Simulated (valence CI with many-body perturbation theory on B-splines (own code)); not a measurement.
Results of a calculation; reference values are marked as such.
# Energy levels of Ac84+

Level of theory: relativistic CI+MBPT: three valence electrons over a frozen Dirac-Fock core [He], a basis of 11 s, 11 p, 10 d, 8 f, 5 g, 2 h functions for each j, with the one-electron correlation potential Σ1, the two-electron term Σ2, the three-electron term Σ3, Breit, model QED; selected CI, second order for the rest, scaled by the run's own slope (own B-spline code, finite nucleus).

No measured spectrum was set against this ion. As an estimate, large intervals hold to a few tenths of a per cent, small ones and those within an open d or f shell to about a per cent.

Levels 1 to 45 of 216, with energies above the lowest level, (2s^2 2p1/2) J=1/2. "Leading %" is the weight of the configuration and term that name the level; weights of strongly mixed levels are sums over their largest components and can fall short, so below about 35 % the name and the second component can differ from the true leading terms, or belong to a minority configuration. In the jj column 3d3/2^4 stands for four electrons in 3d with j = 3/2.

| No. | Configuration | Term | J | E (eV) | Leading % | g | Leading jj | Second component |
| --- | --- | --- | --- | --- | --- | --- | --- | --- |
| 1 | 2s2.2p | 2P° | 1/2 | 0 | 100 | 0.588 | 2s^2 2p1/2 (100 %) |  |
| 2 | 2s.2p2 | 4P | 1/2 | 381 | 47 | 1.965 | 2s 2p1/2^2 (100 %) | 32 % 2s.2p2 2S |
| 3 | 2s2.2p | 2P° | 3/2 | 3477 | 99 | 1.280 | 2s^2 2p3/2 (99 %) |  |
| 4 | 2s.2p2 | 4P | 3/2 | 3748 | 89 | 1.594 | 2s 2p1/2 2p3/2 (100 %) | 8 % 2s.2p2 2D |
| 5 | 2s.2p2 | 2D | 5/2 | 3791 | 65 | 1.277 | 2s 2p1/2 2p3/2 (100 %) | 35 % 2s.2p2 4P |
| 6 | 2s.2p2 | 2P | 1/2 | 3890 | 68 | 1.276 | 2s 2p1/2 2p3/2 (100 %) | 32 % 2s.2p2 4P |
| 7 | 2s.2p2 | 2D | 3/2 | 3890 | 60 | 0.960 | 2s 2p1/2 2p3/2 (100 %) | 39 % 2s.2p2 2P |
| 8 | 2p3 | 2P° | 3/2 | 4280 | 49 | 1.287 | 2p1/2^2 2p3/2 (99 %) | 27 % 2p3 2D° |
| 9 | 2s.2p2 | 4P | 5/2 | 7243 | 65 | 1.402 | 2s 2p3/2^2 (100 %) | 35 % 2s.2p2 2D |
| 10 | 2s.2p2 | 2S | 1/2 | 7385 | 68 | 1.907 | 2s 2p3/2^2 (100 %) | 21 % 2s.2p2 4P |
| 11 | 2s.2p2 | 2P | 3/2 | 7386 | 57 | 1.151 | 2s 2p3/2^2 (100 %) | 32 % 2s.2p2 2D |
| 12 | 2p3 | 4S° | 3/2 | 7690 | 56 | 1.418 | 2p1/2 2p3/2^2 (100 %) | 44 % 2p3 2D° |
| 13 | 2p3 | 2D° | 5/2 | 7711 | 100 | 1.141 | 2p1/2 2p3/2^2 (100 %) |  |
| 14 | 2p3 | 2P° | 1/2 | 7789 | 100 | 0.588 | 2p1/2 2p3/2^2 (100 %) |  |
| 15 | 2p3 | 2P° | 3/2 | 11224 | 51 | 1.273 | 2p3/2^3 (100 %) | 28 % 2p3 2D° |
| 16 | 2s2.3s | 2S | 1/2 | 16597 | 98 | 1.970 | 2s^2 3s (98 %) |  |
| 17 | 2s2.3p | 2P° | 1/2 | 16718 | 97 | 0.643 | 2s^2 3p1/2 (97 %) |  |
| 18 | 2s.2p.3s | 4P° | 1/2 | 16852 | 86 | 2.343 | 2s 2p1/2 3s (99 %) | 13 % 2s.2p.3s 2P° |
| 19 | 2s.2p.3s | 4P° | 3/2 | 16885 | 57 | 1.501 | 2s 2p1/2 3s (100 %) | 43 % 2s.2p.3s 2P° |
| 20 | 2s.2p.3s | 2P° | 1/2 | 16929 | 96 | 0.648 | 2s 2p1/2 3s (99 %) |  |
| 21 | 2s.2p.3p | 4D | 1/2 | 16955 | 72 | 0.240 | 2s 2p1/2 3p1/2 (100 %) | 22 % 2s.2p.3p 2P |
| 22 | 2s.2p.3p | 4D | 3/2 | 16987 | 38 | 1.056 | 2s 2p1/2 3p1/2 (100 %) | 35 % 2s.2p.3p 2D |
| 23 | 2s.2p.3p | 4P | 1/2 | 17053 | 44 | 1.872 | 2s 2p1/2 3p1/2 (99 %) | 32 % 2s.2p.3p 2S |
| 24 | 2p2.3s | 4P | 1/2 | 17300 | 44 | 1.972 | 2p1/2^2 3s (98 %) | 32 % 2p2.3s 2S |
| 25 | 2p2.3p | 2P° | 1/2 | 17393 | 47 | 0.633 | 2p1/2^2 3p1/2 (98 %) | 37 % 2p2.3p 4D° |
| 26 | 2s2.3p | 2P° | 3/2 | 17745 | 98 | 1.310 | 2s^2 3p3/2 (98 %) |  |
| 27 | 2s2.3d | 2D | 3/2 | 17816 | 98 | 0.776 | 2s^2 3d3/2 (98 %) |  |
| 28 | 2s.2p.3p | 4P | 3/2 | 17999 | 31 | 1.377 | 2s 2p1/2 3p3/2 (100 %) | 26 % 2s.2p.3p 4D |
| 29 | 2s.2p.3p | 2D | 5/2 | 18032 | 43 | 1.284 | 2s 2p1/2 3p3/2 (93 %) | 38 % 2s.2p.3p 4D |
| 30 | 2s.2p.3p | 2D | 3/2 | 18042 | 42 | 1.230 | 2s 2p1/2 3p3/2 (100 %) | 26 % 2s.2p.3p 2P |
| 31 | 2s.2p.3p | 2P | 1/2 | 18046 | 45 | 1.338 | 2s 2p1/2 3p3/2 (100 %) | 21 % 2s.2p.3p 2S |
| 32 | 2s.2p.3d | 4F° | 3/2 | 18057 | 68 | 0.577 | 2s 2p1/2 3d3/2 (100 %) | 14 % 2s.2p.3d 2D° |
| 33 | 2s2.3d | 2D | 5/2 | 18077 | 91 | 1.187 | 2s^2 3d5/2 (91 %) |  |
| 34 | 2s.2p.3d | 4F° | 5/2 | 18093 | 37 | 0.977 | 2s 2p1/2 3d3/2 (100 %) | 37 % 2s.2p.3d 2F° |
| 35 | 2s.2p.3d | 2P° | 3/2 | 18113 | 30 | 1.115 | 2s 2p1/2 3d3/2 (100 %) | 25 % 2s.2p.3d 2D° |
| 36 | 2s.2p.3d | 4D° | 1/2 | 18118 | 52 | 0.447 | 2s 2p1/2 3d3/2 (100 %) | 42 % 2s.2p.3d 2P° |
| 37 | 2s.2p.3d | 4P° | 5/2 | 18323 | 32 | 1.287 | 2s 2p1/2 3d5/2 (100 %) | 30 % 2s.2p.3d 4D° |
| 38 | 2s.2p.3d | 2F° | 7/2 | 18358 | 42 | 1.204 | 2s 2p1/2 3d5/2 (100 %) | 35 % 2s.2p.3d 4F° |
| 39 | 2s.2p.3d | 2P° | 3/2 | 18371 | 37 | 1.141 | 2s 2p1/2 3d5/2 (92 %) | 28 % 2s.2p.3d 2D° |
| 40 | 2s.2p.3d | 2F° | 5/2 | 18372 | 44 | 1.074 | 2s 2p1/2 3d5/2 (100 %) | 27 % 2s.2p.3d 2D° |
| 41 | 2p2.3p | 2P° | 3/2 | 18442 | 34 | 1.301 | 2p1/2^2 3p3/2 (91 %) | 18 % 2p2.3p 4D° |
| 42 | 2p2.3d | 2D | 3/2 | 18492 | 44 | 0.775 | 2p1/2^2 3d3/2 (98 %) | 31 % 2p2.3d 4F |
| 43 | 2p2.3d | 2D | 5/2 | 18760 | 37 | 1.179 | 2p1/2^2 3d5/2 (98 %) | 18 % 2p2.3d 4D |
| 44 | 2s.2p.3s | 4P° | 5/2 | 20342 | 100 | 1.546 | 2s 2p3/2 3s (100 %) |  |
| 45 | 2s.2p.3s | 2P° | 3/2 | 20379 | 75 | 1.368 | 2s 2p3/2 3s (100 %) | 25 % 2s.2p.3s 4P° |

The ionisation energy to 2s2 1S_0 of the next ion comes out as 29152 eV (NIST: 29160 ± 200 eV (theoretical)). All 216 levels together are meant to be complete up to 25864 eV.

Run time: the run behind this needed 33 s (wall time) on one thread of AMD EPYC 9R45 (Zen 5). The host was shared with other jobs, which can slow a run.
